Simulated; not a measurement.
Trial structure: HfCl2(OH), multiplicity 4.

```xyz
5

Hf    -0.1260     0.3786    -0.2971
Cl    -1.7005    -1.2402    -0.1970
Cl    -0.4363     2.1480    -1.5932
O      1.2079    -0.2219     0.8401
H      1.0549    -1.0646     1.2473
```
Charge 0, spin multiplicity 4.

Q: Where does a relaxation with PBE0/def2-TZVP with def2 ECPs, unrestricted take it?

A: After 15 energy evaluations the energy has fallen by 50.8 kcal/mol. The Hf–Cl, Hf–O and O–H bonds are kept, and the centre is planar but strongly distorted, with Cl2 and O4 drawn together (Cl2–Hf1–O4 61.0°). The Hf1···H5 contact, short enough at the start to pass the distance test though not a true bond, lengthens (2.42 → 2.81 Å). The end point (C1): minimum.

Final geometry:
Distances (Å): Hf1–Cl2 2.522, Hf1–Cl3 2.355, Hf1–O4 2.144, O4–H5 0.967; angles (°): Cl2–Hf1–Cl3 156.9, Cl2–Hf1–O4 61.0, Cl3–Hf1–O4 142.1, Hf1–O4–H5 125.2.

At this level the state lies 112.5 kcal/mol above the end found at multiplicity 2. At the end point <S²> = 3.76. Spin–orbit coupling is left out, which matters for heavy atoms. Bonds are judged by distance (1.2 times the sum of covalent radii, 1.32 for bridging hydrogen, 1.5 where pieces are held stiffly; atoms across a flat four-ring of two O, N, S or halogen bridges, and doubly bridged s-block atoms, are not joined).
